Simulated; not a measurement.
Reactions of CH$_{9}$BN$_{2}$Si (`BN[SiH2]NC`).

Computed with an electronic-structure code on PBE0-D4/def2-TZVP structures; ΔE is electronic, products minus reactants. CCSD(T)/CBS adds triple-zeta CCSD(T) − MP2 to the extrapolated MP2 energy (def2 sets, frozen cores). This one scheme is used for every species. Functionals use def2-TZVPP. B3LYP here is the variant with VWN-RPA as its local correlation; programs differ in this. For Br outer-core shells are correlated without core-valence functions, which leaves a few kJ/mol of doubt a bond. Scalar relativity is left out up to krypton. Each species was taken in one conformer, which may not be the lowest. Close contacts that the SMILES don't draw, and that count in the energies: Br···B 2.28 Å in `BC(F)Br`.

| reaction | B3LYP-D4 (kcal/mol) | HF/CBS(def2) (kcal/mol) | PBE0-D4 (kcal/mol) | PBE-D4 (kcal/mol) | CCSD(T)/CBS(def2) (kcal/mol) |
| --- | --- | --- | --- | --- | --- |
| `BN[SiH2]NC` + CH₃OH → `CN[SiH2]OC` + `BN` | -13.6 | -13.7 | -12.5 | -12.7 | -12.5 |
| `BN[SiH2]NC` + `C[SiH](O)F` → `BO[SiH](C)F` + `CN[SiH2]N` | 1.0 | -2.3 | 1.9 | 2.5 | 1.2 |
| `BN[SiH2]NC` + `N=C(N)F` → `BNC(=N)F` + `CN[SiH2]N` | 4.7 | 3.7 | 4.9 | 5.1 | 3.9 |
| `BN[SiH2]NC` + H–F → `CN[SiH2]F` + `BN` | -24.9 | -28.2 | -23.3 | -23.7 | -23.3 |
| `BN[SiH2]NC` + `O[SiH](O)F` → `BO[SiH](O)F` + `CN[SiH2]N` | 2.5 | -1.0 | 3.5 | 4.1 | 2.7 |
| `BN[SiH2]NC` + `N=CO` → `BOC=N` + `CN[SiH2]N` | 7.5 | 4.4 | 8.6 | 9.2 | 7.0 |
| `BN[SiH2]NC` + `FCBr` → `BC(F)Br` + `CN[SiH2]N` | 28.7 | 33.9 | 26.4 | 24.9 | 27.9 |
| `BN[SiH2]NC` + CH₃NH₂ → `CN[SiH2]NC` + `BN` | -2.4 | -0.9 | -2.3 | -2.6 | -1.5 |
| `BN[SiH2]NC` + `[BH2][AlH][OH]` → `B[O][AlH][BH2]` + `CN[SiH2]N` | -0.8 | -4.2 | 0.2 | 0.8 | 0.1 |
| `BN[SiH2]NC` + `C=C` → `BN[SiH2]C=C` + CH₃NH₂ | 14.4 | 15.1 | 13.2 | 12.7 | 14.1 |

Largest T1 diagnostic: 0.015, for `BOC=N`.

Wall-clock times of runs on species here (2 to 15 atoms): PBE-D4/def2-TZVPP single point (23 runs), 0.2 to 4.5 s each on 2 to 4 threads, plus one NVIDIA H100 GPU for one of the runs; PBE0-D4/def2-TZVP vibrational analysis (19 runs), 1.2 s to 5 min each on 2 to 4 threads. They ran on various AMD EPYC and Arm Neoverse processors (where recorded). Some hosts and some GPUs were shared with other jobs. The program was a development build.
